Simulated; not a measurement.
Coulomb parameter of the 6d shell of the rutherfordium ion Rf2+ in the model configuration [Rn] 5f14 6d1 7s1, as a second difference U = [E(n + 0.5) + E(n - 0.5) - 2 E(n)] / (0.5)^2 with all orbitals relaxed. "Bare": the charge of the atom changes with n. "Screened": the 7s shell takes up the change at fixed total charge, which measures U(6d,6d) + U(7s,7s) - 2 U(6d,7s). All-electron calculation, scalar-relativistic Kohn-Sham, SCAN, spin-unpolarised, spherical densities, finite nucleus; meta-GGA in the generalised Kohn-Sham scheme; Fermi nuclear charge, rms radius 5.95 fm (estimated from 0.836 A^(1/3) + 0.57 fm). Program: a radial shooting solver on a logarithmic mesh with Libxc functionals. Estimate both.

Answer. U(bare) = 9.258 eV, U(screened by 7s) = 0.000 eV, against the Slater integral F0(6d,6d) = 10.989 eV with frozen orbitals.

Cost: 5 timed runs behind this needed 0.17 to 0.19 s of wall time each (median 0.17 s), on one thread (processor not recorded).
